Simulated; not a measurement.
The numbers below are computed, except where a source is named.
The nobelium ion No79+, 23 electrons, occupied as [Ar] 3d5.

Level of theory: scalar-relativistic Kohn-Sham, SCAN, spin-polarised, spherical densities, finite nucleus; open shells are filled with parallel spins first (spin-orbit coupling, left out, can overturn this in heavy ions); meta-GGA in the generalised Kohn-Sham scheme; Fermi nuclear charge, rms radius 5.9 fm (estimated from 0.836 A^(1/3) + 0.57 fm) (a radial shooting solver on a logarithmic mesh with Libxc functionals).

Energy parts (eV):
| part | energy |
|---|---|
| total | -796679.94 |
| kinetic | 1024640.77 |
| electron-nucleus | -1897751.31 |
| Hartree | 85221.17 |
| exchange-correlation | -8790.57 |

Orbitals (lengths in bohr, moments of r in powers of bohr; r(max) is where P^2 peaks):
orbital  occ.  eigenvalue (eV)       <r^4>    r(max)      <r>
1s up       1        -156669.8   1.105e-07  0.006630  0.01161
1s down     1        -156668.4   1.105e-07  0.006630  0.01161
2s up       1        -35727.76  0.00001400   0.04074  0.04848
2s down     1        -35688.05  0.00001395   0.04072  0.04844
2p up       3        -29753.03  0.00001426   0.03601  0.04663
2p down     3        -29715.93  0.00001419   0.03598  0.04657
3s up       1        -13526.88   0.0004278    0.1141   0.1217
3s down     1        -13466.89   0.0004313    0.1142   0.1219
3p up       3        -11847.58   0.0005259    0.1185   0.1264
3p down     3        -11791.32   0.0005309    0.1186   0.1267
3d up       5        -10756.38   0.0003805   0.09629   0.1143

The highest occupied level is 3d up at -10756.4 eV. For comparison, the ionisation energy in NIST's Atomic Spectra Database is 10660 eV (theoretical). In exact Kohn-Sham theory the highest level is minus the ionisation energy, but local and semilocal functionals leave it too shallow, through self-interaction and a potential that decays too fast; potentials with the right tail come closer. Spin moment in Bohr magnetons: 5. Summed over all electrons, <r^2> = 0.2429 bohr^2, which gives a Langevin (diamagnetic) susceptibility term of -0.192 x 10^-6 cm^3/mol. The density falls to 0.001 e/bohr^3 at r = 0.43 bohr. The electron density at the nucleus is 1.622e+07 e/bohr^3 (large components only).

Empty levels of this run are not shown, since the potential may be unsettled where no density lies.

Time and hardware: the calculation behind this took 0.14 s on one thread (processor not recorded).
